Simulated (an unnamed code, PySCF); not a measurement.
PySCF was given this input:
```python
from pyscf import gto, scf, cc

mol = gto.M(
    atom='''
F     2.31494773   -0.25956150    0.00875052
B     1.11718203   -0.12526306    0.00422296
B    -0.65556670    0.07350485   -0.00247805
F    -1.16256958    1.24631215    0.11347385
F    -1.40883111   -0.95799609   -0.12319377
''',
    basis='sto-3g',
    charge=1,
    verbose=3,
)

mf = scf.RHF(mol)
mf.kernel()

mycc = cc.CCSD(mf, frozen=5)
mycc.kernel()
et = mycc.ccsd_t()
print('E(CCSD(T)) = %.10f' % (mycc.e_tot + et))
```

**Question.** Give the equivalent unnamed-code input.

**Answer.** One answer among several that fit: 
Unnamed-code input:
```yaml
crystal:
  periodic: [false, false, false]
  atoms:
    - {symbol: F, position_ang: [2.31494773, -0.25956150, 0.00875052]}
    - {symbol: B, position_ang: [1.11718203, -0.12526306, 0.00422296]}
    - {symbol: B, position_ang: [-0.65556670, 0.07350485, -0.00247805]}
    - {symbol: F, position_ang: [-1.16256958, 1.24631215, 0.11347385]}
    - {symbol: F, position_ang: [-1.40883111, -0.95799609, -0.12319377]}
basis:
  gaussian:
    orbitals: STO-3G
total_charge: 1
magnetization: {spin_polarized: false}
correlation: {method: ccsd_t, electrons: outside_noble_gas}
accuracy: high
```

Both were run: PySCF gave -342.972558 Eh and the unnamed code -342.972558 Eh, 0.000 mEh apart.
